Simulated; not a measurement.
Gas-phase electronic energies from the program, PBE0-D4/def2-TZVP geometries. CCSD(T)/CBS is the MP2 limit (def2-TZVPP, def2-QZVPP) plus CCSD(T) − MP2 in def2-TZVPP, frozen cores. This one scheme is used for every species. DFT in def2-TZVPP. B3LYP here is the variant with VWN-RPA as its local correlation; programs differ in this. Each species was taken in one conformer, which may not be the lowest. Close contacts that the SMILES don't draw, and that count in the energies: Al···F 2.02 Å in `FC[SiH2][AlH][Cl]`.

Consider the cleavage of the Si–Al bond: `FC[SiH2][AlH][Cl]` + CH₃OH → `CO[SiH2]CF` + `[AlH2][Cl]`.

```csv
level,ΔE (kJ/mol)
B3LYP-D4,-68.7
r2SCAN,-57.0
CCSD(T)/def2-TZVPP,-63.2
MP2/def2-QZVPP,-70.6
```

Question: What does CCSD(T)/CBS give? (Estimate.)

Answer: The calculation gave: -61.9 kJ/mol. The listed levels differ from it by -6.8, 4.9, -1.3, -8.7 kJ/mol.

Largest T1 diagnostic among the species: 0.012.

From PBE to PBE0 (25 % exact exchange), in def2-TZVPP and without D4, ΔE moves by −7.0 kJ/mol. In def2-TZVPP, CCSD(T) changes the Hartree–Fock value by +35.2 kJ/mol (the triples alone add +5.5 kJ/mol) and MP2 changes it by +27.4 kJ/mol.

CCSD(T)/CBS has its own doubt, a few kJ/mol and more with outer-core shells, so smaller differences from it don't rank the levels.

Wall times of runs on species here (4 to 12 atoms): PBE0-D4/def2-TZVPP single point (4 runs), 0.5 to 3 s each; CCSD(T)/def2-TZVPP single point (4 runs), 0.85 s to 2.5 min each. They ran on 2 to 4 threads of Arm Neoverse V1 or Arm Neoverse V2 (where recorded). Some hosts were shared with other jobs. The program was a development build.
